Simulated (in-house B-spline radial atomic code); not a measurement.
Values are calculated unless marked as measured or tabulated.
## Extrapolating the RPA correlation energy in partial waves: At⁷⁺

All-electron RPA on r2SCAN orbitals from a B-spline radial code for spherical atoms, scalar-relativistic (spin-free one-electron X2C), finite nucleus, configuration [Xe] 4f14 5d10. Without the two-electron picture change, the correlation of inner shells comes somewhat too large for so heavy an element. With empty states up to angular momentum L the sums are:

```csv
L,E_c(L) (hartree)
5,-6.056227
6,-6.456154
7,-6.674010
8,-6.798205
9,-6.871782
```

For large l each further wave adds A/(l + 1/2)⁴, because the basis must build the cusp where two electrons meet.

Task: Estimate the limit from L = 8 and L = 9.

Result: Wave 9 adds -0.073577, against a sum of (l + 1/2)⁻⁴ of 1.22774e-04, so A = -599.29. The sum over l > 9 is ζ(4, 10.5) = 3.3168e-04, close to 1/(3 × 10³) = 3.3333e-04. The tail is -0.198773 and the limit -7.07055 hartree.

Task: How good is the estimate?

Result: A run to L = 11 sums to -6.94660 and extrapolates to -7.04496 hartree, 10.52 millihartree from the run before, so it has not settled and is itself too deep. The estimate differs from that by -25.60 millihartree, while the bare sum at L = 9 misses 173.2 millihartree (2.5 %).

Timing: 7 timed runs behind this took 2.2 to 4.1 s of wall time each (median 3.2 s), on one thread (processor not recorded).
